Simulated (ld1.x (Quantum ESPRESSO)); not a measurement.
# platinum (Pt): TM semilocal pseudisation with PBE, scalar-relativistic reference atom.

```json
{
  "Element": "platinum",
  "Generator": "ld1.x (Quantum ESPRESSO) 7.5",
  "Type": "norm-conserving Troullier–Martins (semilocal form)",
  "Functional": "PBE",
  "Relativity": "scalar-relativistic",
  "Frozen core": "[Kr] 4d10",
  "Valence charge": "32",
  "Reference configuration": "4f14 5s2 5p6 5d9 6s1 6p0",
  "Partial waves": "5p (bound): rc 1.90 bohr; 5d (bound): rc 1.60 bohr; 4f (bound): rc 0.95 bohr; 5s (bound): rc 0.90 bohr",
  "Local potential": "the s channel",
  "Core correction": "none"
}
```

Occupied shells without a wave of their own: 6s. They enter only through the test configuration that unscreens the potential.

Results:

- Largest excitation error: -283 meV (all-electron minus pseudo) for 4f14 5s2 5p6 5d7 6s0 6p0, out of 7 test configurations

A Bessel basis up to 400 Ry misses an occupied level by 0.11 Ry, so cutoffs and ghosts were not judged.

Generation and tests took about 2 s on one core of a shared server CPU.
